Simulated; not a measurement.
Reactions of methyl methacrylate (`C=C(C)C(=O)OC`).

Isolated molecules relaxed with PBE0-D4/def2-TZVP; ΔE leaves out vibrations. CCSD(T)/CBS adds triple-zeta CCSD(T) − MP2 to the extrapolated MP2 energy (def2 sets, frozen cores). This one scheme is used for every species. Triplets are unrestricted, without spin–orbit coupling. For Ge outer-core shells are correlated without core-valence functions, which leaves a few kJ/mol of doubt a bond. Scalar relativity is left out up to krypton. One conformer a species, not always the lowest.

```
                                                                 reaction  CCSD(T)/CBS(def2) (eV)
              `C=C(C)C(=O)OC` + `S[SiH2]S` → `CS[SiH2]S` + `C=C(C)C(=O)O`                   -0.38
                            `C=C(C)C(=O)OC` + `BC` → `C=C(C)BC` + `COC=O`                       ?
                                  `C=C(C)C(=O)OC` + H₂ → `COC=O` + `C=CC`                   -0.21
                        `C=C(C)C(=O)OC` + `CPC` → `CP(C)C` + `C=CC(=O)OC`                   -0.16
                          `C=C(C)C(=O)OC` + HCl → `C=C(C)C(=O)Cl` + CH₃OH                    0.61
                           `C=C(C)C(=O)OC` + NH₃ → `C=C(C)C(N)=O` + CH₃OH                    0.18
                     `C=C(C)C(=O)OC` → `[CH2]` (triplet) + `C=C(C)C(=O)O`                       ?
                      `C=C(C)C(=O)OC` + `OC=S` → `COC=S` + `C=C(C)C(=O)O`                   -0.01
`C=C(C)C(=O)OC` + `O[SiH2][O][GeH3]` → `CO[SiH2][O][GeH3]` + `C=CC(=O)OC`                       ?
                                `C=C(C)C(=O)OC` + H₂ → `C=CC(=O)OC` + CH₄                   -0.58
```

Task: Fill in the missing values. (An estimate is asked.)

Result: the program gave: `C=C(C)C(=O)OC` + `BC` → `C=C(C)BC` + `COC=O`: -0.29 eV; `C=C(C)C(=O)OC` → `[CH2]` (triplet) + `C=C(C)C(=O)O`: +4.08 eV; `C=C(C)C(=O)OC` + `O[SiH2][O][GeH3]` → `CO[SiH2][O][GeH3]` + `C=CC(=O)OC`: +0.74 eV.

Largest T1 diagnostic: 0.018, for `OC=S`.

Wall-clock times of runs on species here (2 to 15 atoms): PBE0-D4/def2-TZVP relaxation (23 runs), 0.15 to 62 s each on 2 to 4 threads, plus one NVIDIA H100 GPU for 2 of the runs; PBE0-D4/def2-TZVP vibrational analysis (20 runs), 0.15 s to 3.6 min each on 2 to 4 threads. They ran on various AMD EPYC, Arm Neoverse and Intel Xeon processors (where recorded). Some hosts and some GPUs were shared, so the times are rough. The program was a development build.
